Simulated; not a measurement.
Compare A (`C=COBO`) with its isomer B (`CBOC=O`).

Calculated with an electronic-structure code (gas phase, PBE0-D4/def2-TZVP geometries, no zero-point term in ΔE). CCSD(T)/CBS adds triple-zeta CCSD(T) − MP2 to the extrapolated MP2 energy (def2 sets, frozen cores). Functionals use def2-TZVPP. One conformer a species, not always the lowest.

(1) Which isomer does CCSD(T)/CBS put lower? Give the gap. (Best estimate.)

(2) Give E(B) − E(A) in kJ/mol with ωB97M-V, CCSD(T)/def2-SVP, B2PLYP, LDA (SPW92), CCSD(T)/def2-TZVPP, HF/def2-TZVPP, BLYP-D4. (Estimate.)

(3) Does the order hold for the free energy at 298.15 K (harmonic terms from PBE0-D4)? (Estimate.)

Largest T1 diagnostic: 0.015.

Results:

(1) Computed: A, by 65.8 kJ/mol.

(2) The calculation gave: ωB97M-V 58.8, CCSD(T)/def2-SVP 51.0, B2PLYP 57.6, LDA (SPW92) 65.0, CCSD(T)/def2-TZVPP 60.9, HF/def2-TZVPP 53.7, BLYP-D4 55.9. None reverses the order clearly.

(3) The calculation gave: Yes: G(B) − G(A) = +57.0 kJ/mol, for one conformer each.

In def2-TZVPP, CCSD(T) changes the Hartree–Fock value by +7.2 kJ/mol (the triples alone add −0.6 kJ/mol) and MP2 changes it by +6.7 kJ/mol. From r2SCAN to r2SCAN0 (25 % exact exchange), in def2-TZVPP and without D4, E(B) − E(A) moves by +3.6 kJ/mol.

Wall-clock times of runs on species here (10 atoms): BLYP-D4/def2-TZVPP single point (2 runs), 1.8 to 2.5 s each; PBE0-D4/def2-TZVP vibrational analysis (2 runs), 1.9 to 2.6 min each. They ran on 2 threads of Arm Neoverse V2 or Intel Xeon Platinum 8488C. The hosts were shared with other jobs. The program was a development build.
